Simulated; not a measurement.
Computed with an electronic-structure code on PBE0-D4/def2-TZVP structures; ΔE is electronic, products minus reactants. CCSD(T)/CBS is the MP2 limit (def2-TZVPP, def2-QZVPP) plus CCSD(T) − MP2 in def2-TZVPP, frozen cores. This one scheme is used for every species. DFT in def2-TZVPP. B3LYP here is the variant with VWN-RPA as its local correlation; programs differ in this. HSE06 is defined as in plane-wave codes. One conformer a species, not always the lowest.

Consider the formal exchange of groups at a C–B bond: `CC(C)BO` + `CCCCC` → `CCCCCC(C)C` + `BO`.

```
             level  ΔE (kJ/mol)  difference from CCSD(T)/CBS
          B3LYP-D4         33.4                          4.7
        r2SCANh-D4         35.1                          6.4
           ωB97M-V         31.3                          2.6
            revPBE         45.7                         17.0
             HSE06         39.6                         10.9
             BHLYP         37.2                          8.5
     HF/def2-TZVPP         35.2                          6.5
SCS-MP2/def2-TZVPP         26.9                         -1.8
   CCSD/def2-TZVPP         29.4                          0.7
SCS-MP2/def2-QZVPP         27.4                         -1.3
       CCSD(T)/CBS         28.7                            0
```

Largest T1 diagnostic among the species: 0.014.

At CCSD(T), def2-SVP lies −4.3 kJ/mol from the extrapolated value and def2-TZVPP −0.6 kJ/mol. From BLYP to BHLYP (50 % exact exchange), in def2-TZVPP and without D4, ΔE moves by −6.6 kJ/mol. Leaving LDA and LC-ωPBE aside and taking each functional with its dispersion term where it has one, the values, not all of them listed here, spread over 6.6 kJ/mol, from ωB97X-V to PBE-D4. LDA lies −8.1 kJ/mol from PBE without D4.

CCSD(T)/CBS has its own doubt, a few kJ/mol and more with outer-core shells, so smaller differences from it don't rank the levels.

Wall-clock times of runs on species here (5 to 26 atoms): PBE0-D4/def2-TZVPP single point (4 runs), 0.65 to 8 s each on 2 to 6 threads, plus one NVIDIA H100 GPU for 2 of the runs; CCSD(T)/def2-TZVPP single point (4 runs), 2.5 s to 4.3 min each on 2 to 6 threads, plus one NVIDIA H100 GPU for 2 of the runs. They ran on AMD EPYC 7R13 or Arm Neoverse V1 (where recorded). Some hosts and some GPUs were shared with other jobs. The program was a development build.
